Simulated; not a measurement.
Cf48+, 50 electrons, occupied as [Kr] 4d10 4f4. Method: Dirac Kohn-Sham, exchange-only PBE, spin-unpolarised, spherical densities, finite nucleus; open shells fill j = l - 1/2 first; Fermi nuclear charge, rms radius 5.84 fm (estimated from 0.836 A^(1/3) + 0.57 fm); computed with a radial shooting solver on a logarithmic mesh with Libxc functionals.

Normalised radial functions P(r) = r R(r) (large component), r in bohr:

r,4p1/2,4d3/2
0.001054,0.0843,0.0003
0.00134,0.1041,0.0005
0.001703,0.1292,0.0008
0.002165,0.1611,0.0014
0.002753,0.2019,0.0023
0.003472,0.2521,0.0039
0.004413,0.3179,0.0067
0.00561,0.4003,0.0117
0.007132,0.5012,0.0204
0.009067,0.6195,0.0356
0.01153,0.7488,0.0617
0.01465,0.8731,0.1057
0.01863,0.9622,0.1780
0.02368,0.9683,0.2916
0.0301,0.8305,0.4600
0.03827,0.4929,0.6888
0.04865,-0.0541,0.9606
0.06185,-0.7162,1.2142
0.07862,-1.2556,1.3284
0.09995,-1.3360,1.1406
0.1271,-0.7122,0.5274
0.1602,0.4541,-0.4200
0.2037,1.6872,-1.4526
0.259,2.2490,-2.0613
0.3292,1.8922,-1.9453
0.4185,1.0593,-1.2811
0.532,0.3808,-0.5701
0.6763,0.0809,-0.1588
0.8597,0.0089,-0.0246

4p1/2: eigenvalue -3556.7 eV, 2 radial nodes at r = 0.0477, 0.148 bohr, <r> = 0.272 bohr, 90 % of the charge inside 0.392 bohr. 4d3/2: eigenvalue -2902.0 eV, 1 radial node at r = 0.146 bohr, <r> = 0.292 bohr, 90 % of the charge inside 0.428 bohr.

The calculation behind this needed 0.12 s (wall time) on one thread (processor not recorded).
